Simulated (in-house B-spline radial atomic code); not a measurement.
Radial electron density of Bk4+, [Rn] 5f7. All numbers are computed (scalar-relativistic (X2C) r2SCAN0, spin-polarised, spherical fractional occupations, exact exchange averaged over the configuration; Fermi nucleus of rms radius 5.81532 fm) with a radial B-spline atomic code at the basis-set limit, not measured.

One-electron X2C: radii and densities carry no picture-change correction, so inner-shell <1/r> comes out high (for 1s by about 2 % at Z = 33, 5 % at 54, 10 % at 75, 30 % at 118) and <r> low.

Columns: r (bohr), 4πr²n(r) (electrons per bohr), bar.

```
0.000206    8.834 ##
0.000256    11.49 ###
0.000318     14.8 ###
0.000395    18.91 ####
0.000491    24.04 #####
0.000611    30.39 #######
0.000759    38.07 #########
0.000943    47.34 ###########
 0.00117    58.25 #############
 0.00146    71.25 ################
 0.00181    85.48 ###################
 0.00225    101.1 #######################
 0.00279      117 ###########################
 0.00347    132.2 ##############################
 0.00431    144.9 #################################
 0.00535      153 ###################################
 0.00665      155 ###################################
 0.00826      150 ##################################
  0.0103    139.5 ################################
  0.0128    128.4 #############################
  0.0159    123.8 ############################
  0.0197      132 ##############################
  0.0245    154.2 ###################################
  0.0304    180.6 #########################################
  0.0378    194.2 ############################################
  0.0469    183.7 ##########################################
  0.0583      160 ####################################
  0.0725    152.6 ###################################
    0.09      173 #######################################
   0.112    188.2 ###########################################
   0.139    162.7 #####################################
   0.173    123.5 ############################
   0.215    123.1 ############################
   0.267    139.1 ################################
   0.331    116.3 ##########################
   0.412    70.03 ################
   0.511    48.84 ###########
   0.635    45.86 ##########
   0.789     36.7 ########
   0.981     24.3 ######
    1.22    16.41 ####
    1.51    10.78 ##
    1.88    5.369 #
    2.34    1.765 
     2.9   0.3579 
    3.61  0.03788 
    4.48 0.001998 
    5.57 4.303e-05
```

On this grid the curve has 4 maxima, near 0.00665, 0.0378, 0.112, 0.267 bohr.

The 6p down radial function P(r) = rR(r), positive near the nucleus:

| r (bohr) | P |
| --- | --- |
| 0.000318 | 0.0009811 |
| 0.000491 | 0.001717 |
| 0.000759 | 0.003034 |
| 0.00117 | 0.005416 |
| 0.00181 | 0.009837 |
| 0.00279 | 0.01789 |
| 0.00431 | 0.03248 |
| 0.00665 | 0.05752 |
| 0.0103 | 0.09713 |
| 0.0159 | 0.1475 |
| 0.0245 | 0.1838 |
| 0.0378 | 0.1446 |
| 0.0583 | -0.02969 |
| 0.09 | -0.2319 |
| 0.139 | -0.1105 |
| 0.215 | 0.298 |
| 0.331 | 0.1172 |
| 0.511 | -0.4835 |
| 0.789 | -0.02423 |
| 1.22 | 0.8629 |
| 1.88 | 0.7662 |
| 2.9 | 0.2235 |
| 4.48 | 0.01704 |

Run time: the calculation behind this needed 0.75 s on one thread (processor not recorded).
